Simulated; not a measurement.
Species: Au0.75+. Configuration: [Xe] 4f14 5d10 6s(up 0.25, down 0) (fractional occupations, a model configuration).

Calculated with a radial shooting solver on a logarithmic mesh with Libxc functionals: scalar-relativistic Kohn-Sham, PBEsol, spin-polarised, spherical densities, point nucleus.

Energy parts (eV):
| part | energy |
|---|---|
| total | -517189.95 |
| kinetic | 578782.47 |
| electron-nucleus | -1286744.94 |
| Hartree | 200483.88 |
| exchange-correlation | -9711.36 |

Orbitals (lengths in bohr, moments of r in powers of bohr; <r^-3> diverges for s and p1/2; r(max) is where P^2 peaks):
[
 {"orbital": "1s up", "occ.": "1", "eigenvalue (eV)": "-80766.38", "<r^-3>": "-", "r(max)": "0.01042", "<1/r>": "95.80"},
 {"orbital": "1s down", "occ.": "1", "eigenvalue (eV)": "-80766.37", "<r^-3>": "-", "r(max)": "0.01042", "<1/r>": "95.80"},
 {"orbital": "2s up", "occ.": "1", "eigenvalue (eV)": "-14255.55", "<r^-3>": "-", "r(max)": "0.06017", "<1/r>": "22.46"},
 {"orbital": "2s down", "occ.": "1", "eigenvalue (eV)": "-14255.55", "<r^-3>": "-", "r(max)": "0.06017", "<1/r>": "22.46"},
 {"orbital": "2p up", "occ.": "3", "eigenvalue (eV)": "-12324.52", "<r^-3>": "25480", "r(max)": "0.04982", "<1/r>": "19.97"},
 {"orbital": "2p down", "occ.": "3", "eigenvalue (eV)": "-12324.51", "<r^-3>": "25480", "r(max)": "0.04982", "<1/r>": "19.97"},
 {"orbital": "3s up", "occ.": "1", "eigenvalue (eV)": "-3369.226", "<r^-3>": "-", "r(max)": "0.1697", "<1/r>": "8.323"},
 {"orbital": "3s down", "occ.": "1", "eigenvalue (eV)": "-3369.224", "<r^-3>": "-", "r(max)": "0.1697", "<1/r>": "8.323"},
 {"orbital": "3p up", "occ.": "3", "eigenvalue (eV)": "-2809.270", "<r^-3>": "5827", "r(max)": "0.1690", "<1/r>": "7.590"},
 {"orbital": "3p down", "occ.": "3", "eigenvalue (eV)": "-2809.268", "<r^-3>": "5827", "r(max)": "0.1690", "<1/r>": "7.590"},
 {"orbital": "3d up", "occ.": "5", "eigenvalue (eV)": "-2211.373", "<r^-3>": "723.8", "r(max)": "0.1376", "<1/r>": "7.144"},
 {"orbital": "3d down", "occ.": "5", "eigenvalue (eV)": "-2211.371", "<r^-3>": "723.8", "r(max)": "0.1376", "<1/r>": "7.144"},
 {"orbital": "4s up", "occ.": "1", "eigenvalue (eV)": "-735.8183", "<r^-3>": "-", "r(max)": "0.3827", "<1/r>": "3.568"},
 {"orbital": "4s down", "occ.": "1", "eigenvalue (eV)": "-735.8158", "<r^-3>": "-", "r(max)": "0.3827", "<1/r>": "3.568"},
 {"orbital": "4p up", "occ.": "3", "eigenvalue (eV)": "-552.2278", "<r^-3>": "1403", "r(max)": "0.4029", "<1/r>": "3.220"},
 {"orbital": "4p down", "occ.": "3", "eigenvalue (eV)": "-552.2246", "<r^-3>": "1403", "r(max)": "0.4029", "<1/r>": "3.220"},
 {"orbital": "4d up", "occ.": "5", "eigenvalue (eV)": "-331.9796", "<r^-3>": "152.4", "r(max)": "0.4104", "<1/r>": "2.886"},
 {"orbital": "4d down", "occ.": "5", "eigenvalue (eV)": "-331.9758", "<r^-3>": "152.4", "r(max)": "0.4104", "<1/r>": "2.886"},
 {"orbital": "5s up", "occ.": "1", "eigenvalue (eV)": "-114.7073", "<r^-3>": "-", "r(max)": "0.8476", "<1/r>": "1.461"},
 {"orbital": "5s down", "occ.": "1", "eigenvalue (eV)": "-114.7064", "<r^-3>": "-", "r(max)": "0.8476", "<1/r>": "1.461"},
 {"orbital": "4f up", "occ.": "7", "eigenvalue (eV)": "-87.4254", "<r^-3>": "29.38", "r(max)": "0.3753", "<1/r>": "2.462"},
 {"orbital": "4f down", "occ.": "7", "eigenvalue (eV)": "-87.4214", "<r^-3>": "29.38", "r(max)": "0.3753", "<1/r>": "2.462"},
 {"orbital": "5p up", "occ.": "3", "eigenvalue (eV)": "-66.1183", "<r^-3>": "236.5", "r(max)": "0.9528", "<1/r>": "1.237"},
 {"orbital": "5p down", "occ.": "3", "eigenvalue (eV)": "-66.1107", "<r^-3>": "236.6", "r(max)": "0.9528", "<1/r>": "1.237"},
 {"orbital": "5d up", "occ.": "5", "eigenvalue (eV)": "-13.1837", "<r^-3>": "13.22", "r(max)": "1.217", "<1/r>": "0.8348"},
 {"orbital": "5d down", "occ.": "5", "eigenvalue (eV)": "-13.0978", "<r^-3>": "13.31", "r(max)": "1.215", "<1/r>": "0.8375"},
 {"orbital": "6s up", "occ.": "0.25", "eigenvalue (eV)": "-11.4049", "<r^-3>": "-", "r(max)": "2.254", "<1/r>": "0.4738"},
 {"orbital": "6s down", "occ.": "0", "eigenvalue (eV)": "-11.1752", "<r^-3>": "-", "r(max)": "2.249", "<1/r>": "0.4741"}
]

The highest occupied level is 6s up at -11.405 eV. Spin moment in Bohr magnetons: 0.25. The density falls to 0.001 e/bohr^3 at r = 3.90 bohr. Summed over all electrons, <r^2> = 50.83 bohr^2, which gives a Langevin (diamagnetic) susceptibility term of -40.3 x 10^-6 cm^3/mol.

Timing: the calculation behind this took 0.27 s (wall time) on one thread (processor not recorded).
